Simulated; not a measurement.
I3Si, charge +1, singlet, at a GFN2-xTB geometry (a state made from the parent by changing its charge) (core potentials on I); CAM-B3LYP/def2-SVP.

Here is a job for the program.
Input:
```yaml
crystal:
  periodic: [false, false, false]
  atoms:
    - {symbol: I, position_ang: [-1.99594826, -1.35889980, 0.00189587]}
    - {symbol: Si, position_ang: [0.00000000, 0.00000000, -0.00000000]}
    - {symbol: I, position_ang: [2.17379142, -1.04770570, -0.08582139]}
    - {symbol: I, position_ang: [-0.17784317, 2.40660550, 0.08392551]}
basis:
  gaussian:
    orbitals: def2-SVP
hamiltonian:
  xc: cam_b3lyp
total_charge: 1
```

Output, abridged:

```
Functional definition: CAM-B3LYP
1168 factors; integrals over basis functions are off by at most 4.5e-4 eV
308 factors; integrals over basis functions are off by at most 2.7e-6 eV
mean field evaluation 1: about -32171.3286 eV, gradient 1.6e1 eV
mean field evaluation 2: about -32170.9309 eV, gradient 2.1e1 eV
mean field evaluation 4: about -32172.2285 eV, gradient 4.3e-1 eV
mean field evaluation 8: about -32172.2433 eV, gradient 1.2e-2 eV
mean field evaluation 16: about -32172.2433 eV, gradient 2.4e-5 eV
mean field -32172.24330936 eV, -1182.3081344891 hartree, gradient 2.4e-5 eV, S^2 0.000000; 0 other end points of the search recorded, 0 dependent functions left out
reference -32172.24342430 eV, -1182.3081387133 hartree; 44, 44 occupied and 52, 52 virtual orbitals, 1168 factors
Total energy: -32172.24342430 eV, -1182.3081387133 hartree
```
